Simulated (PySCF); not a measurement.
F2H3InO, neutral, multiplicity 1. Atoms are numbered in the order given.

```xyz
7

In     0.4295     0.1786     0.0000
H      1.6389     1.3586     0.0000
F     -0.2279    -0.8485     1.5646
F     -0.2279    -0.8485    -1.5646
O     -1.8316     0.6331     0.0000
H     -1.9637     0.0480     0.7701
H     -1.9637     0.0480    -0.7701
```
Charge 0, spin multiplicity 1.

Coordinates come from a PBE0-D3(BJ)/def2-SVP optimisation. The def2 effective core potentials stand for the cores of In; spin–orbit coupling is left out.

Calculation: PySCF with PBE0-D3(BJ)/def2-SVP.

Frequencies are harmonic and unscaled.

| mode | ν (cm⁻¹) | IR (km/mol) | Raman (Å⁴/amu) | depolarisation | moving atoms (share of kinetic energy) |
|---|---|---|---|---|---|
| 1 | 64 | 0.6 | 0.3 | 0.75 | F 44 %, O 37 %, H 14 % |
| 2 | 151 | 21.4 | 0.8 | 0.75 | F 76 %, O 14 % |
| 3 | 161 | 85.5 | 1.1 | 0.75 | F 61 %, In 16 %, O 14 %, H 9 % |
| 4 | 307 | 22.2 | 0.4 | 0.10 | O 75 %, In 14 %, H 8 % |
| 5 | 411 | 60.9 | 15.8 | 0.75 | H 91 % |
| 6 | 431 | 65.1 | 11.7 | 0.74 | H 90 % |
| 7 | 441 | 122.7 | 3.0 | 0.75 | H 97 % |
| 8 | 580 | 32.2 | 4.9 | 0.75 | F 80 %, In 12 % |
| 9 | 584 | 44.6 | 7.2 | 0.02 | F 87 %, In 10 % |
| 10 | 722 | 392.1 | 2.1 | 0.71 | H 86 %, O 11 % |
| 11 | 725 | 19.5 | 2.1 | 0.75 | H 87 % |
| 12 | 1645 | 66.7 | 2.6 | 0.73 | H 93 % |
| 13 | 1915 | 59.7 | 175.1 | 0.20 | H 99 % |
| 14 | 3687 | 70.4 | 44.5 | 0.03 | H 96 % |
| 15 | 3761 | 185.7 | 12.4 | 0.75 | H 93 % |
